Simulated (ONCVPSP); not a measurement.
## Wu-Cohen ONCV dataset for terbium (Tb), scalar-relativistic all-electron reference.

Input for ONCVPSP 4.0.1:

```
# ATOM AND REFERENCE CONFIGURATION
# atsym  z   nc   nv     iexc    psfile
  Tb 65.00   11    2  -118130      upf
#
#   n    l    f
    1    0    2.00
    2    0    2.00
    2    1    6.00
    3    0    2.00
    3    1    6.00
    3    2   10.00
    4    0    2.00
    4    1    6.00
    4    2   10.00
    5    0    2.00
    5    1    6.00
    4    3    9.00
    6    0    2.00
#
# PSEUDOPOTENTIAL AND OPTIMIZATION
# lmax
    3
#
#   l,   rc,      ep,       ncon, nbas, qcut
    0    3.35    0.00    4    8    2.30
    1    3.60    0.32    5    9    2.20
    2    3.20    0.15    3    6    3.40
    3    0.80    0.00    3    8   18.90
#
# LOCAL POTENTIAL
# lloc, lpopt,  rc(5),   dvloc0
    4    5    0.50    2.00
#
# VANDERBILT-KLEINMAN-BYLANDER PROJECTORs
# l, nproj, debl
    0    2    2.60
    1    1    3.30
    2    1    0.40
    3    2    2.70
#
# MODEL CORE CHARGE
# icmod, fcfact, rcfact
    3    5.25    1.65
#
# LOG DERIVATIVE ANALYSIS
# epsh1, epsh2, depsh
   -2.00    5.00    0.02
#
# OUTPUT GRID
# rlmax, drl
    6.00    0.01
#
# TEST CONFIGURATIONS
# ncnf
    4
# nvcnf
#   n    l    f
    2
    4    3    9.00
    6    0    1.00
#
    2
    4    3    9.00
    6    0    0.00
#
    2
    4    3    8.00
    6    0    0.00
#
    3
    4    3    9.00
    6    0    1.50
    5    2    0.50
#
```

Command:

```bash
oncvpsp.x < Tb.dat > Tb.out
```

Resulting log (shortened: citation, most of the input echo, consistency checks and plot data are left out):

```
ONCVPSP  (Optimized Norm-Conservinng Vanderbilt PSeudopotential)
scalar-relativistic version 4.0.1

LXC   Exchange
LXC     Wu & Cohen (GGA)
LXC   Correlation
LXC     Perdew, Burke & Ernzerhof (GGA)
LXC     [1] J. P. Perdew, K. Burke, and M. Ernzerhof,  Phys. Rev. Lett. 77, 3865 (1996)

sratom123: lschfb convergence ERROR n,l,iter=   4   3   4
```

The run stopped because the all-electron bound-state solver failed for one shell.

The run took about 0.05 s on one core of a shared server CPU.
